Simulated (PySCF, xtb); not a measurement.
Isomers of C2NSi− in order of energy

5 gas-phase structures of C2NSi−, found in a search over its isomers (lower ones may exist). Each was relaxed with GFN2-xTB; where two conformers were screened, the lower at r2SCAN-D4/def2-SVPD is listed:

A. the triplet with the links of `[C-]#CN=[Si]`
B. `[C-]#C[Si]#N`, a singlet
C. `[C-]#CN=[Si]`, a singlet
D. a singlet given by its coordinates
E. a singlet given by its coordinates

D (Å):

```yaml
atoms:
  - { symbol: C, position_ang: [-2.7880, -0.8659, 1.3510] }
  - { symbol: C, position_ang: [-1.9462, 0.0962, 1.0424] }
  - { symbol: N, position_ang: [-3.5479, -1.7354, 1.6310] }
  - { symbol: Si, position_ang: [-0.8335, 1.3300, 0.6573] }
```

Close contacts (Å): C1–C2 1.32, C1–N3 1.19, C2–Si4 1.71.

E (Å):

```json
{"atom": "C", "x (Å)": "-3.2506", "y (Å)": "-1.9277", "z (Å)": "1.6164"}
{"atom": "C", "x (Å)": "-1.9983", "y (Å)": "0.1460", "z (Å)": "1.0464"}
{"atom": "N", "x (Å)": "-2.6464", "y (Å)": "-0.9257", "z (Å)": "1.3385"}
{"atom": "Si", "x (Å)": "-1.1905", "y (Å)": "1.5786", "z (Å)": "0.6368"}
```

Close contacts (Å): C1–N3 1.20, C2–N3 1.29, C2–Si4 1.69.

Problem. Which do you expect lowest at r2SCAN-D4/def2-SVPD, and how would the others follow?

Solution. Calculated order at r2SCAN-D4/def2-SVPD: D (0.0), E (28.7), C (36.1), B (68.3), A (71.3) kcal/mol.

Energies above the lowest of each column, in kcal/mol; the last columns are at B3LYP-D3(BJ)/def2-SVPD geometries and were run for some of them only (a dash: not run or not comparable):

```csv
structure,GFN2-xTB,HF/STO-3G,r2SCAN-D4/def2-SVPD,B3LYP-D3(BJ)/def2-SVPD,CCSD(T)/def2-SVPD + ΔMP2/def2-TZVPPD
D,0.2,0.0,0.0,0.0,0.0
E,37.7,37.2,28.7,30.1,30.7
C,15.5,25.7,36.1,37.0,38.0
B,0.0,77.3,68.3,–,–
A,–,54.1,71.3,–,–
```

Every level run on D puts it lowest or level with the lowest. Frequencies (GFN2-xTB) were run for C, D, E alone. GFN2-xTB has no spin polarisation and isn't compared across spin states. Open shells are spin-unrestricted, some with notable spin contamination. Large T1 diagnostics make some coupled-cluster values less sure. ΔMP2 is the change of the MP2 energy from the smaller to the larger basis.

Over these structures GFN2-xTB departs from r2SCAN-D4/def2-SVPD by 24.5 kcal/mol on average once a common shift is removed. The r2SCAN-D4/def2-SVPD energy: about 6 s on a shared host (PySCF 2.14.0).

Hardware used for the timed runs behind this: 2 threads of Intel Xeon at 2.7 GHz. The machines were shared with other jobs.
